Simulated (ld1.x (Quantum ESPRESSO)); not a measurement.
## Scattering properties, ultrasoft potential for americium

* Element: Am (Z = 95)
* Generator: ld1.x (Quantum ESPRESSO) 7.5
* Type: ultrasoft
* Functional: PBE
* Relativity: scalar-relativistic
* Frozen core: [Xe] 4f14
* Valence charge: 27
* Reference configuration: 5d10 5f7 6s2 6p6 6d0 7s2 7p0
* Partial waves: 6s (bound): rcut 1.75, rcutus 2.05 bohr; 7s (bound): rcut 1.75, rcutus 2.05 bohr; 6p (bound): rcut 2.35, rcutus 2.70 bohr; 7p (bound, empty): rcut 2.35, rcutus 2.70 bohr; 5d (bound): rcut 1.30, rcutus 1.60 bohr; 6d (bound, empty): rcut 1.30, rcutus 1.60 bohr; 5f (bound): rcut 1.00, rcutus 1.20 bohr; 5f channel at 3.45 Ry: rcut 1.00, rcutus 1.20 bohr
* Local potential: all-electron potential smoothed inside 1.00 bohr (lloc = -1)
* Core correction: none
* Augmentation charge: PSQ, radius 0.95 bohr

The phase is arctan(r·u′/u) with u = r·R(r), unwrapped; energies in Ry, scanned from -10 to 5 Ry. A pole is an energy at which the radial function vanishes at the test radius. The pseudo phase is shifted by a multiple of π to meet the all-electron one at the reference energy, and phase errors are pseudo minus all-electron; the curves can meet again beyond the range given. Levels narrower than the energy grid can be missing from the lists of poles.

```csv
channel,radius (bohr),reference energy (Ry),"poles, all-electron","poles, pseudo",unbroken range about the reference energy with phases within 0.05 rad,phase error 1 Ry above the reference energy (rad)
s,2.94,-0.28,"-3.68, 2.64","-3.68, 2.63",the whole range,-0.001
p,2.94,-0.07,"-1.43, 4.59",-1.43,below 0.9,+0.054
d,2.94,-0.09,1.07,1.07,below 3.3,-0.001
f,2.94,-0.19,"-0.08, 4.23","-0.08, 4.23",the whole range,+0.000
```

The ghost test of this file was not conclusive. Its overlap operator is not positive definite in a basis up to 400 Ry (lowest eigenvalue s -0.43, p -0.46), so the file is unfit for use: the generalised eigenproblem breaks down once the basis is large enough, and its test numbers describe a broken file.

Phases in the p channel:

```
E (Ry)  all-electron  pseudo
-10.00         1.459   1.460
 -9.52         1.456   1.457
 -9.04         1.452   1.454
 -8.56         1.449   1.450
 -8.08         1.445   1.446
 -7.60         1.440   1.442
 -7.12         1.435   1.438
 -6.64         1.430   1.433
 -6.16         1.423   1.427
 -5.68         1.416   1.420
 -5.20         1.407   1.412
 -4.72         1.396   1.402
 -4.24         1.383   1.390
 -3.76         1.365   1.373
 -3.28         1.339   1.349
 -2.80         1.294   1.306
 -2.32         1.181   1.196
 -1.84        -0.270  -0.247
 -1.36        -1.608  -1.605
 -0.88        -1.735  -1.732
 -0.40        -1.814  -1.813
  0.08        -1.907  -1.906
  0.56        -2.063  -2.053
  1.04        -2.442  -2.358
  1.52        -3.438  -3.097
  2.00        -4.180  -3.931
  2.48        -4.436  -4.292
  2.96        -4.552  -4.452
  3.44        -4.619  -4.540
  3.92        -4.665  -4.596
  4.40        -4.700  -4.637
  4.88        -4.730  -4.668
```

Run time: the run behind this took 3.1 s of wall time on one thread (processor not recorded).
